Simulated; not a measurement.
Gas-phase electronic energies from the program, PBE0-D4/def2-TZVP geometries. CCSD(T)/CBS is the MP2 limit (def2-TZVPP, def2-QZVPP) plus CCSD(T) − MP2 in def2-TZVPP, frozen cores. Functionals use def2-TZVPP. For Ge outer-core shells are correlated without core-valence functions, which leaves a few kJ/mol of doubt a bond. Scalar relativity is left out up to krypton. One conformer a species, not always the lowest.

`C[O][GeH]` + `COB1C[SiH2]1` → `C[O][Ge][O]C` + `B1C[SiH2]1`  (redistribution)

`C[O][GeH]`:

Cartesian coordinates in Å:
```
C 0.384 0.587 -0.390
O -0.928 0.084 -0.342
Ge -1.539 -1.266 0.633
H 0.765 0.516 -1.413
H 1.055 0.037 0.280
H 0.380 1.643 -0.101
H -0.118 -1.599 1.333
```

`COB1C[SiH2]1`:

Cartesian coordinates in Å:
```
C 0.110 0.474 -2.208
O 0.900 0.192 -1.063
B 0.360 -0.095 0.116
C 0.836 -0.375 1.560
Si -1.072 -0.246 1.440
H -0.954 0.402 -1.970
H 0.367 -0.242 -2.991
H 0.348 1.481 -2.555
H 1.441 0.358 2.093
H 1.178 -1.392 1.766
H -1.802 -1.499 1.752
H -1.712 0.942 2.058
```

`C[O][Ge][O]C`:

Cartesian coordinates in Å:
```
C 1.739 1.150 -0.625
O 1.234 0.204 -1.542
Ge -0.150 -0.882 -1.351
O -0.636 -0.377 0.302
C -1.734 -0.963 0.955
H 2.789 0.923 -0.419
H 1.687 2.148 -1.072
H 1.183 1.152 0.315
H -2.477 -0.195 1.193
H -2.228 -1.736 0.351
H -1.407 -1.424 1.892
```

`B1C[SiH2]1`:

Z-matrix (Å, degrees):
```
C
Si 1 2.033
B 1 1.486 2 63.3
H 1 1.088 2 139.0 3 -110.8
H 1 1.093 2 86.3 3 131.3
H 2 1.480 1 102.1 3 -130.0
H 2 1.487 1 125.0 3 104.0
H 3 1.187 1 132.1 2 -141.0
```

CCSD(T)/CBS gives +18.8 kJ/mol.

Q: Another level gave +29.3 kJ/mol. Which?
A. HF/def2-TZVPP
B. PBE0-D4/def2-TZVPP
C. ωB97M-V/def2-TZVPP
D. SCS-MP2/def2-TZVPP

A: B. PBE0-D4 29.3, HF/def2-TZVPP 42.0, SCS-MP2/def2-TZVPP 17.3, ωB97M-V 24.9 kJ/mol.

Largest T1 diagnostic among the species: 0.016.

In def2-TZVPP, CCSD(T) changes the Hartree–Fock value by −19.8 kJ/mol (the triples alone add −4.8 kJ/mol) and MP2 changes it by −28.3 kJ/mol. From PBE to PBE0 (25 % exact exchange), in def2-TZVPP and without D4, ΔE moves by +5.3 kJ/mol.

CCSD(T)/CBS has its own doubt, a few kJ/mol and more with outer-core shells, so smaller differences from it don't rank the levels.

Wall times of runs on species here (7 to 12 atoms): PBE0-D4/def2-TZVPP single point (4 runs), 1.9 to 2.8 s each; B97M-V/def2-TZVPP single point (3 runs), 5.5 to 8 s each; wB97M-V/def2-TZVPP single point (4 runs), 7.5 to 9 s each; PBE0-D4/def2-TZVP relaxation (4 runs), 17 to 42 s each; CCSD(T)/def2-TZVPP single point (4 runs), 19 s to 2.3 min each; PBE0-D4/def2-TZVP vibrational analysis (3 runs), 48 s to 2 min each. They ran on 2 to 4 threads of Arm Neoverse V2 or Intel Xeon 6975P-C (where recorded). Some hosts were shared with other jobs. The program was a development build.
